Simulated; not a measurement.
Consider the ligand exchange at a B–N bond: `NB/N=C/O` + H–F → `NBF` + `N=CO`.

Isolated molecules relaxed with PBE0-D4/def2-TZVP; ΔE leaves out vibrations. CCSD(T)/CBS adds triple-zeta CCSD(T) − MP2 to the extrapolated MP2 energy (def2 sets, frozen cores). This one scheme is used for every species. DFT in def2-TZVPP. B3LYP here is the variant with VWN-RPA as its local correlation; programs differ in this. HSE06 is defined as in plane-wave codes. One conformer a species, not always the lowest.

```csv
level,ΔE (kJ/mol),difference from CCSD(T)/CBS
LDA (SPW92),-60.3,4.1
PBE-D4,-62.8,1.6
BLYP-D4,-68.1,-3.7
r2SCAN-D4,-69.5,-5.1
B97M-V,-72.7,-8.3
PBE0-D4,-63.6,0.8
B3LYP-D4,-69.1,-4.7
r2SCANh-D4,-69.0,-4.6
r2SCAN0-D4,-68.4,-4.0
HSE06-D4,-63.4,1.0
BHLYP-D4,-72.0,-7.6
CAM-B3LYP-D4,-73.2,-8.8
ωB97X-V,-71.7,-7.3
ωB97M-V,-69.9,-5.5
B2PLYP,-71.3,-6.9
PBE-QIDH,-65.1,-0.7
PBE,-66.7,-2.3
revPBE,-69.3,-4.9
BLYP,-75.8,-11.4
r2SCAN,-70.7,-6.3
B3LYP,-75.1,-10.7
r2SCANh,-70.3,-5.9
r2SCAN0,-69.8,-5.4
HSE06,-66.6,-2.2
BHLYP,-76.6,-12.2
CAM-B3LYP,-76.8,-12.4
LC-ωPBE,-73.1,-8.7
RPA@PBE/def2-TZVPP,-69.5,-5.1
HF/def2-SVP,-86.2,-21.8
MP2/def2-SVP,-75.1,-10.7
CCSD(T)/def2-SVP,-79.1,-14.7
MP2/def2-TZVPP,-62.0,2.4
SCS-MP2/def2-TZVPP,-68.5,-4.1
CCSD/def2-TZVPP,-70.6,-6.2
CCSD(T)/def2-TZVPP,-67.4,-3.0
MP2/def2-QZVPP,-60.3,4.1
SCS-MP2/def2-QZVPP,-66.8,-2.4
HF/CBS(def2),-83.1,-18.7
MP2/CBS(def2),-59.0,5.4
CCSD/CBS(def2),-67.6,-3.2
CCSD(T)/CBS,-64.4,0
```

Largest T1 diagnostic among the species: 0.015.

The D4 term adds +6.0 kJ/mol with B3LYP and +3.4 kJ/mol with PBE0; it sums over pairs of atoms, weighted by their polarisabilities, and B3LYP, whose exchange is more repulsive, gets the larger term. Leaving LDA and LC-ωPBE aside and taking each functional with its dispersion term where it has one, the values, not all of them listed here, spread over 13.4 kJ/mol, from CAM-B3LYP-D4 to revPBE-D4. LDA lies +6.4 kJ/mol from PBE without D4.

CCSD(T)/CBS has its own doubt, a few kJ/mol and more with outer-core shells, so smaller differences from it don't rank the levels.

Wall-clock times of runs on species here (2 to 10 atoms): CCSD(T)/def2-SVP single point (4 runs), 0.15 to 6 s each; PBE0-D4/def2-TZVPP single point (4 runs), 0.15 to 3.6 s each; B3LYP-D4/def2-TZVPP single point (4 runs), 0.25 to 5.5 s each; wB97X-V/def2-TZVPP single point (4 runs), 0.4 to 10 s each; PBE0-D4/def2-TZVP relaxation (4 runs), 0.76 to 37 s each; CCSD(T)/def2-QZVPP single point (3 runs), 0.75 s to 9.2 min each. They ran on 2 threads of Arm Neoverse V1 or Arm Neoverse V2 (where recorded). Some hosts were shared with other jobs. The program was a development build.
